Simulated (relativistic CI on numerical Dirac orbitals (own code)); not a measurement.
Calculated levels, No⁵⁶⁺

These numbers are calculated, not measured: Dirac-Coulomb-Breit CI, separate exchange-only KLI orbitals for each configuration, QED by a radiative potential, unscaled Slater integrals (own radial code, finite nucleus).

Configurations in the expansion (outside the closed core [Ar] 3d10): 4s2 4p6 4d10, 4s2 4p6 4d9 4f, 4s2 4p5 4d10 4f, 4s 4p6 4d10 4f, 4s2 4p6 4d9 5s, 4s2 4p6 4d9 5p, 4s2 4p6 4d9 5d, 4s2 4p5 4d10 5s, 4s2 4p6 4d9 5f, 4s2 4p5 4d10 5p, 4s2 4p6 4d9 5g, 4s2 4p6 4d9 6s, 4s2 4p5 4d10 5d, 4s 4p6 4d10 5s, 4s2 4p6 4d9 6p, 4s2 4p5 4d10 5f, 4s2 4p6 4d9 6d, 4p6 4d10 4f2, 4p6 4d9 4f3, 4p5 4d10 4f3, 4p6 4d9 4f2 5s, 4p6 4d9 4f2 5p, 4p6 4d9 4f2 5d. Double excitations out of closed p, d and f shells are left out; levels of such configurations are missing from the list, as are those of other unlisted configurations, and high levels can miss mixing partners. These lack a partner that the ground configuration has and come out too high: 4s2 4p5 4d10 5s, 4s2 4p6 4d9 5f, 4s2 4p5 4d10 5p, 4s2 4p6 4d9 5g, 4s2 4p6 4d9 6s.

```tsv
No.	Configuration	Term	J	E (10³ cm⁻¹)	%	Landé g
1	4s2 4p6 4d10	1S	0	0.0	100	
2	4s2 4p6 4d9 4f	3P°	0	2641.2	100	
3	4s2 4p6 4d9 4f	3P°	1	2687.7	70	1.187
4	4s2 4p6 4d9 4f	3H°	5	2731.0	54	1.018
5	4s2 4p6 4d9 4f	3D°	2	2743.9	53	1.066
6	4s2 4p6 4d9 4f	3F°	3	2779.1	56	1.047
7	4s2 4p6 4d9 4f	3G°	4	2786.4	50	1.019
8	4s2 4p6 4d9 4f	3H°	6	2932.8	100	1.158
9	4s2 4p6 4d9 4f	1D°	2	2947.2	51	1.116
10	4s2 4p6 4d9 4f	3F°	4	2999.3	66	1.151
11	4s2 4p6 4d9 4f	3G°	5	3021.7	82	1.155
12	4s2 4p6 4d9 4f	3D°	3	3030.8	47	1.128
13	4s2 4p6 4d9 4f	3D°	1	3141.2	58	0.835
14	4s2 4p6 4d9 4f	3H°	4	3465.2	82	0.828
15	4s2 4p6 4d9 4f	3F°	2	3494.3	50	0.866
16	4s2 4p6 4d9 4f	3G°	3	3560.6	69	0.825
17	4s2 4p6 4d9 4f	3P°	2	3671.3	44	1.251
18	4s2 4p6 4d9 4f	3H°	5	3711.5	45	1.034
19	4s2 4p6 4d9 4f	3F°	3	3750.1	41	1.131
20	4s2 4p6 4d9 4f	3G°	4	3763.4	47	1.065
21	4s2 4p6 4d9 4f	1P°	1	3893.8	85	0.954
22	4s2 4p5 4d10 4f	3D	1	5949.1	100	0.491
23	4s2 4p5 4d10 4f	3G	4	6010.6	55	1.028
24	4s2 4p5 4d10 4f	3D	2	6017.3	58	0.953
25	4s2 4p5 4d10 4f	3F	3	6051.9	51	0.993
26	4s2 4p5 4d10 4f	3G	5	6209.6	100	1.191
27	4s2 4p5 4d10 4f	1F	3	6251.4	45	1.130
28	4s2 4p5 4d10 4f	3F	4	6294.4	70	1.170
29	4s2 4p5 4d10 4f	1D	2	6308.9	64	0.977
30	4s2 4p6 4d9 5s	3D	3	8087.1	100	1.325
```

Energies count from the lowest computed level; ° marks odd parity.

The mean weight of the leading LS term, summed over parents, in these 30 levels is 66 %, and that of the leading jj configuration (from the same eigenvectors) 97 %, so jj coupling describes them better and the LS labels are nominal.

At this charge energies of transitions that change n are usually good to better than 1 %, and those within a shell (Δn = 0) to a few per cent.

LS names give the leading component of a level, which can be under half, so a name can repeat, a term be missing and a line seem to break the LS rules.

Timing: the calculation behind this took 5.8 s of wall time on one thread of Arm Neoverse N1. The host was shared, so the time is rough.
